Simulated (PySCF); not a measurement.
Ionising GeAt

UHF; PySCF, scalar-relativistic core potentials, basis sets Ge cc-pVDZ-PP with ECP10, At cc-pVDZ-PP with ECP60. Neutral (UHF): doublet (π ↑), Re = 2.672 Å, ωe = 205 cm⁻¹, De = 1.53 eV, HOMO -7.68 eV, LUMO -0.36 eV.

GeAt⁺ (RHF): singlet (closed shell), Re = 2.498 Å, ωe = 272 cm⁻¹. The energies at the minima are -554.75082 hartree for GeAt and -554.49746 for GeAt⁺.

Question: Work out the adiabatic ionisation energy, without and with harmonic zero-point energies (1 hartree = 27.2114 eV, 1 eV = 8065.5 cm⁻¹), and the change of the bond length.

Answer: At HF: 0.25336 hartree = 6.894 eV between the minima; the zero-point term (272.0 − 205.0)/2 cm⁻¹ = +0.004 eV makes it 6.898 eV. Re changes by -17.4 pm against the neutral. The electron leaves a π orbital, and the shorter bond of the ion fits an antibonding orbital, or a change in how ionic the bond is.

Spin–orbit coupling is left out, which matters for elements this heavy, above all for dissociation energies. Hartree–Fock leaves out correlation, which carries a large part of most bond energies and some tenths to 1 eV of ionisation energies. States were picked by a PBE0 search and need not be the measured ground states.

Neutral and ion stand on different kinds of reference determinant, which adds to the error of the difference.
